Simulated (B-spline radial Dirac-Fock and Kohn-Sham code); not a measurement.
**Successive ionisation energies of seaborgium: Dirac-Fock against NIST**

Model: relaxed Dirac-Fock hole states (ΔSCF) with Breit and QED corrections and a finite nucleus. Program: a radial atomic solver. Each value is the difference of the configuration-average energies of two neighbouring ions in their tabulated ground configurations. Correlation and solid-state effects are left out. NIST's values refer to the lowest levels; many for high charge states are themselves semi-empirical or theoretical. Where a p, d or f shell is open in either ion the computed value averages over both j values and all terms, while the table refers to the lowest levels; that difference holds spin-orbit splitting (largest in heavy or highly charged ions), term energies where several electrons share open shells, and correlation, and it can reach 10 % or more.

```
   ion  configuration  computed (eV)    NIST (eV)         kind  NIST − computed (eV)
 Sg⁷⁸⁺      [Ar] 3d10        10823.3  10680 ± 120  theoretical               -143.30
 Sg⁷⁹⁺       [Ar] 3d9        11030.7  10870 ± 140  theoretical               -160.73
 Sg⁸⁰⁺       [Ar] 3d8        11239.8  11080 ± 150  theoretical               -159.80
 Sg⁸¹⁺       [Ar] 3d7        11450.5  11300 ± 160  theoretical               -150.51
 Sg⁸²⁺       [Ar] 3d6        11662.9  11510 ± 170  theoretical               -152.86
 Sg⁸³⁺       [Ar] 3d5        11876.9  11710 ± 190  theoretical               -166.85
 Sg⁸⁴⁺       [Ar] 3d4        12092.5  12320 ± 200  theoretical               +227.51
 Sg⁸⁵⁺       [Ar] 3d3        12309.8  12540 ± 220  theoretical               +230.23
 Sg⁸⁶⁺       [Ar] 3d2        12528.7  12780 ± 240  theoretical               +251.31
 Sg⁸⁷⁺       [Ar] 3d1        12749.3  12990 ± 250  theoretical               +240.74
 Sg⁸⁸⁺   [Ne] 3s2 3p6        14325.0  13600 ± 300  theoretical               -725.02
 Sg⁸⁹⁺   [Ne] 3s2 3p5        14526.8  13800 ± 300  theoretical               -726.85
 Sg⁹⁰⁺   [Ne] 3s2 3p4        14729.8  14000 ± 300  theoretical               -729.80
 Sg⁹¹⁺   [Ne] 3s2 3p3        14933.9  14200 ± 300  theoretical               -733.86
 Sg⁹²⁺   [Ne] 3s2 3p2        15139.0  16600 ± 400  theoretical              +1460.99
 Sg⁹³⁺   [Ne] 3s2 3p1        15345.3  16800 ± 400  theoretical              +1454.73
 Sg⁹⁴⁺       [Ne] 3s2        17308.5  17300 ± 400  theoretical                 -8.46
 Sg⁹⁵⁺       [Ne] 3s1        17531.3  17500 ± 400  theoretical                -31.32
 Sg⁹⁶⁺   [He] 2s2 2p6        37194.1  34500 ± 400  theoretical              -2694.12
 Sg⁹⁷⁺   [He] 2s2 2p5        37757.3  35000 ± 400  theoretical              -2757.33
 Sg⁹⁸⁺   [He] 2s2 2p4        38324.8  35600 ± 500  theoretical              -2724.81
 Sg⁹⁹⁺   [He] 2s2 2p3        38896.6  36100 ± 500  theoretical              -2796.57
Sg¹⁰⁰⁺   [He] 2s2 2p2        39472.6  44900 ± 500  theoretical              +5427.39
Sg¹⁰¹⁺   [He] 2s2 2p1        40053.0  45700 ± 500  theoretical              +5647.03
Sg¹⁰⁴⁺            1s2       182837.1  182833 ± 11  theoretical                 -4.14
Sg¹⁰⁵⁺            1s1       185829.5  185835 ± 11  theoretical                 +5.49
```
